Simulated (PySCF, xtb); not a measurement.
C2H5O2, SMILES C(C)(O)=[OH+], charge +1. Other conformers were not sampled.

Harmonic wavenumbers (cm⁻¹) from GFN2-xTB run with xtb at its own minimum, in rising order: 47, 406, 515, 527, 655, 759, 924, 988, 995, 1077, 1101, 1335, 1378, 1389, 1464, 1532, 2967, 3012, 3059, 3274, 3358.

Problem. What does PySCF 2.14.0 with B3LYP-D3(BJ)/def2-SVP give at its own minimum? (Estimate from the structure and the level; the computed values follow.)

Solution. 47, 439, 544, 574, 637, 759, 906, 1024, 1048, 1163, 1195, 1369, 1400, 1444, 1578, 1674, 3029, 3124, 3180, 3640, 3708. Paired by order, the mean absolute difference is 85 cm⁻¹ and the zero-point energies are 44.0 and 46.4 kcal/mol.
